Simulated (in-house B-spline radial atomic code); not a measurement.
Whole-atom quantities along the 71-electron series, configuration 1s2 2s2 2p6 3s2 3p6 3d10 4s2 4p6 4d10 4f14 5s2 5p6 5d3/2(3). Breit and QED terms are first order and not part of the total energy; the density at the nucleus is averaged over the nuclear charge. Computed with an all-electron radial atomic-structure program (B-spline basis): Dirac-Hartree-Fock, jj configuration that fills j = l - 1/2 first, finite nuclei.

| ion | Z | E/Z² (Eh) | Σ<r²> (bohr²) | n(0)/Z³ (bohr⁻³) | Lamb diamagnetic shielding (ppm) | repulsion over attraction | Breit energy (eV) | self-energy (eV) | vacuum polarisation (eV) |
| --- | --- | --- | --- | --- | --- | --- | --- | --- | --- |
| Ta2+ | 73 | -2.9304 | 40.733 | 3.1034 | 9462.2 | 0.14848 | 437.52 | 361.7 | -64.261 |
| W3+ | 74 | ? | ? | ? | ? | ? | ? | ? | ? |
| Re4+ | 75 | -2.9697 | 31.759 | 3.3573 | 9863.87 | 0.14623 | 480.84 | 401.35 | -73.385 |
| Os5+ | 76 | -2.9892 | 28.838 | 3.4868 | 10066.9 | 0.14501 | 503.66 | 422.52 | -78.368 |
| Ir6+ | 77 | -3.0087 | 26.444 | 3.6359 | 10271.9 | 0.14374 | 527.3 | 444.62 | -83.678 |
| Pt7+ | 78 | -3.0281 | 24.423 | 3.7846 | 10478.7 | 0.14244 | 551.75 | 467.69 | -89.308 |
| Au8+ | 79 | -3.0475 | 22.683 | 3.9453 | 10687.6 | 0.14112 | 577.05 | 491.8 | -95.294 |
| Hg9+ | 80 | -3.0668 | 21.162 | 4.1095 | 10898.7 | 0.13977 | 603.22 | 516.97 | -101.65 |
| Tl10+ | 81 | -3.086 | 19.818 | 4.2881 | 11112.1 | 0.13841 | 630.28 | 543.26 | -108.4 |
| Pb11+ | 82 | -3.1052 | 18.619 | 4.4718 | 11327.9 | 0.13704 | 658.25 | 570.72 | -115.57 |
| Bi12+ | 83 | -3.1243 | 17.541 | 4.6676 | 11546.4 | 0.13566 | 687.16 | 599.38 | -123.2 |
| Po13+ | 84 | -3.1434 | 16.566 | 4.8658 | 11767.4 | 0.13427 | 717.02 | 629.31 | -131.28 |
| At14+ | 85 | -3.1625 | 15.679 | 5.1026 | 11991.5 | 0.13288 | 747.88 | 660.56 | -139.93 |
| Rn15+ | 86 | -3.1815 | 14.869 | 5.274 | 12217.9 | 0.13149 | 779.71 | 693.14 | -148.97 |
| Fr16+ | 87 | -3.2006 | 14.126 | 5.5229 | 12447.9 | 0.13009 | 812.62 | 727.19 | -158.71 |
| Ra17+ | 88 | -3.2197 | 13.442 | 5.7754 | 12681.1 | 0.12869 | 846.59 | 762.75 | -169.05 |
| Ac18+ | 89 | ? | ? | ? | ? | ? | ? | ? | ? |
| Th19+ | 90 | -3.2578 | 12.224 | 6.3182 | 13157.7 | 0.12589 | 917.86 | 838.72 | -191.73 |
| Pa20+ | 91 | ? | ? | ? | ? | ? | ? | ? | ? |
| U21+ | 92 | -3.296 | 11.173 | 6.9196 | 13649.2 | 0.1231 | 993.77 | 921.71 | -217.4 |
| Np22+ | 93 | -3.3153 | 10.699 | 7.3558 | 13902.1 | 0.1217 | 1033.64 | 966.14 | -231.82 |
| Pu23+ | 94 | -3.3345 | 10.257 | 7.6192 | 14157.2 | 0.12032 | 1074.63 | 1012.58 | -246.58 |
| Am24+ | 95 | -3.3538 | 9.8416 | 8.009 | 14418 | 0.11893 | 1117 | 1061.2 | -262.64 |

Fill in the row of W3+.

E/Z² (Eh): -2.9501; Σ<r²> (bohr²): 35.499; n(0)/Z³ (bohr⁻³): 3.2259; Lamb diamagnetic shielding (ppm): 9662.35; repulsion over attraction: 0.14739; Breit energy (eV): 458.8; self-energy (eV): 381.09; vacuum polarisation (eV): -68.684.

Fill in the row of Ac18+.

E/Z² (Eh): -3.2387; Σ<r²> (bohr²): 12.81; n(0)/Z³ (bohr⁻³): 6.0856; Lamb diamagnetic shielding (ppm): 12918.1; repulsion over attraction: 0.12729; Breit energy (eV): 881.69; self-energy (eV): 799.92; vacuum polarisation (eV): -180.15.

Fill in the row of Pa20+.

E/Z² (Eh): -3.2769; Σ<r²> (bohr²): 11.68; n(0)/Z³ (bohr⁻³): 6.6879; Lamb diamagnetic shielding (ppm): 13402.3; repulsion over attraction: 0.12449; Breit energy (eV): 955.27; self-energy (eV): 879.31; vacuum polarisation (eV): -204.38.

With what power of Z does the column «vacuum polarisation (eV)» change over this range?

A fit of the logarithm of its size against log Z from Z = 73 to 95 has slope 5.34.

Time and hardware: 23 timed runs behind this took 0.73 to 2.4 s of wall time each (median 1.2 s), on one thread (processor not recorded).
